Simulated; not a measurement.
Cartesian coordinates (Å):
```xyz
8

B     -1.0713     0.3392    -0.0051
C      0.1925    -0.5835     0.2461
C      1.2777     0.2302    -0.2948
N      2.0764     0.9244    -0.7381
H     -1.6598     0.2564    -1.0311
H     -1.3809     1.1390     0.8135
H      0.1646    -1.5266    -0.2992
H      0.3964    -0.7718     1.3000
```
Charge +1, spin multiplicity 2.

These are frozen-core CCSD(T)/cc-pVTZ // M06-2X/def2-TZVP values and carry that method's errors. The geometry is that of the parent before the electron was removed.

```
Item                            Value
----------------------  -------------
HF energy               -156.83143 Ha
MP2 correlation energy    -0.53989 Ha
```

Task: Estimate the CCSD correlation energy, the (T) correction, the total energy and the T1 diagnostic.

Result: 
```
Property                         Value
-----------------------  -------------
CCSD correlation energy    -0.58604 Ha
(T) correction             -0.02701 Ha
CCSD(T) total energy     -157.44448 Ha
T1 diagnostic                    0.047
```
